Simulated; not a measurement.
Fr4+, 83 electrons, occupied as [Hg] 6p3. Method: scalar-relativistic Kohn-Sham, r2SCAN, spin-polarised, spherical densities, finite nucleus; open shells are filled with parallel spins first (spin-orbit coupling, left out, can overturn this in heavy ions); meta-GGA in the generalised Kohn-Sham scheme; Fermi nuclear charge, rms radius 5.6951 fm; computed with a radial shooting solver on a logarithmic mesh with Libxc functionals.

Unscreened Slater integrals over Kohn-Sham orbitals (eV). They are taken over the spin-up orbitals.

integral     value
F0(6p,6p)   12.224
F2(6p,6p)   6.7768
F0(6p,6s)   13.127
G1(6p,6s)   8.4463
F0(6p,5d)   14.745
F2(6p,5d)   5.0908
G1(6p,5d)   1.7141
G3(6p,5d)   1.5854
F0(6p,5p)   15.139
F2(6p,5p)   4.2504
G0(6p,5p)  0.75899
G2(6p,5p)   1.0443
F0(6s,6s)   14.400
F0(6s,5d)   16.891
G2(6s,5d)   3.1675
F0(6s,5p)   17.467
G1(6s,5p)   1.4896
F0(5d,5d)   23.782
F2(5d,5d)   12.578
F4(5d,5d)   8.5082
F0(5d,5p)   25.897
F2(5d,5p)   13.420
G1(5d,5p)   16.614
G3(5d,5p)   10.432
F0(5p,5p)   28.838
F2(5p,5p)   15.594

Derived for the open shells (J is the average intra-shell exchange parameter used in DFT+U). 6p: J = F2/5 = 1.355 eV.

The run behind this took 0.28 s of wall time on one thread (processor not recorded).
